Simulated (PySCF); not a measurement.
SiMe2(NHMe)2, C4H14N2Si.
Bonds: Si1–C2, Si1–C6, Si1–N10, Si1–N16, N10–C11, N16–C17. Hydrogens: H3, H4, H5 on C2; H7, H8, H9 on C6; H12 on N10; H13, H14, H15 on C11; H18 on N16; H19, H20, H21 on C17.

The calculation used PBE0-D3(BJ)/def2-SVP geometry optimisation, gas phase (PySCF 2.14.0).

Problem. Give the optimised bond lengths and angles.

Solution. 
```json
{"bond": "Si1–C2, Si1–C6", "length (Å)": "1.880"}
{"bond": "Si1–N10, Si1–N16", "length (Å)": "1.734"}
{"bond": "C2–H3 and 5 like bonds", "length (Å)": "1.102"}
{"bond": "N10–C11, N16–C17", "length (Å)": "1.440"}
{"bond": "N10–H12, N16–H18", "length (Å)": "1.013"}
{"bond": "C11–H13 and 5 like bonds", "length (Å)": "1.105"}
```

Bonds in one row agree within 0.01 Å and their mean is given. A selection of angles:
```json
{"angle": "C2–Si1–C6", "degrees": "109.6"}
{"angle": "C2–Si1–N10", "degrees": "115.4"}
{"angle": "C2–Si1–N16", "degrees": "105.1"}
{"angle": "N10–Si1–N16", "degrees": "106.8"}
{"angle": "Si1–C2–H3", "degrees": "110.5"}
{"angle": "H3–C2–H4", "degrees": "107.5"}
{"angle": "Si1–C6–H7", "degrees": "110.5"}
{"angle": "Si1–N10–C11", "degrees": "124.8"}
{"angle": "Si1–N10–H12", "degrees": "118.5"}
{"angle": "C11–N10–H12", "degrees": "114.6"}
{"angle": "N10–C11–H13", "degrees": "112.0"}
{"angle": "N10–C11–H14", "degrees": "109.1"}
{"angle": "N10–C11–H15", "degrees": "114.1"}
{"angle": "H13–C11–H14", "degrees": "106.7"}
{"angle": "Si1–N16–C17", "degrees": "124.5"}
{"angle": "Si1–N16–H18", "degrees": "118.8"}
```

Dihedral angles: C2–Si1–N10–C11 -61° (synclinal); C2–Si1–N16–C17 178° (antiperiplanar). The mirror-image conformer, all signs reversed, is as good.

Of the pairs four or more bonds apart, N10···H20 is among the closest relative to their van der Waals radii: 2.84 Å, 103 % of the sum of Bondi's values. Si1 (silicon bonded to 2 C and 2 N) is distorted tetrahedral (angles from 105.0° to 115.4°). N10 (nitrogen bonded to C, Si and H) is almost planar (angles 124.8°, 118.5° and 114.6°, sum 357.8°, 0.11 Å off the plane of its three neighbours).

Point group: C2 (every atom within 0.08 Å of its image). PBE0-D3(BJ)/def2-SVP frequencies: not computed here. One conformer, not necessarily the lowest.

Time and hardware: the PBE0-D3(BJ)/def2-SVP geometry optimisation behind this (21 atoms in its input) needed 51 s of wall time on 2 threads of AMD EPYC 9R45, with a peak memory of 0.78 GiB. The host was shared with other jobs, which can slow a run.
